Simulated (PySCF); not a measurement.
**Db⁶²⁺: ionisation energy**

Db⁶²⁺ [Kr] 4d7 (4F) → Db⁶³⁺ [Kr] 4d6 (5D), as a difference of total energies. Computed with PySCF 2.14 in an even-tempered Gaussian basis (18 s from 9.8 bohr⁻², ratio 2.5; 14 p from 13 bohr⁻², ratio 2.5; 8 d from 13 bohr⁻², ratio 2.5; 4 f from 58 bohr⁻², ratio 2.7; 3 g from 87 bohr⁻², ratio 2.7), with scalar relativity by spin-free X2C-1e. The calculations carry no spin-orbit coupling.

| method | ionisation energy (eV) |
| --- | --- |
| UHF | 4277.5 |
| M06 | 4279.1 |
| BLYP | 4279.6 |

Spin-orbit coupling is strong in these open shells (close to jj coupling). The scalar numbers leave it out and a first-order estimate fails, so it can dominate the gap to the real levels.

Breit and QED terms and the two-electron picture change are absent.

For comparison: 4237 ± 15 eV (theoretical estimate listed by NIST; NIST Atomic Spectra Database, ionization energies).
